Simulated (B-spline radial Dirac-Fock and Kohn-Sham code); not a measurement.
Form factor and incoherent scattering function of Bh¹⁰⁵⁺

System: bohrium as Bh¹⁰⁵⁺ in the configuration 1s2 (predicted ground configuration).

Model: relativistic Hartree-Fock (Dirac-Fock) wave functions, averaged over the configuration. Program: an atomic code on a B-spline grid. f₀ is the Fourier transform of the spherical electron density, S the Waller-Hartree incoherent function, and s = sin θ/λ.

```csv
s (Å⁻¹),f₀,S
0,2.000,0.000
0.05,2.000,0.000
0.1,2.000,0.000
0.15,2.000,0.000
0.2,2.000,0.000
0.25,2.000,0.000
0.3,2.000,0.000
0.35,2.000,0.001
0.4,2.000,0.001
0.45,2.000,0.001
0.5,1.999,0.001
0.6,1.999,0.002
0.7,1.999,0.002
0.8,1.998,0.003
0.9,1.998,0.004
1,1.998,0.005
1.1,1.997,0.006
1.2,1.997,0.007
1.4,1.995,0.009
1.6,1.994,0.012
1.8,1.992,0.016
2,1.990,0.019
2.5,1.985,0.030
3,1.979,0.043
3.5,1.971,0.058
4,1.962,0.075
5,1.941,0.115
6,1.917,0.163
```

f₀ starts at the number of electrons, 2. The sum of ⟨r²⟩ over the electrons is 0.0003264 bohr².

Values without a named source are computed, but for edge energies of neutral atoms, which are taken from tables.
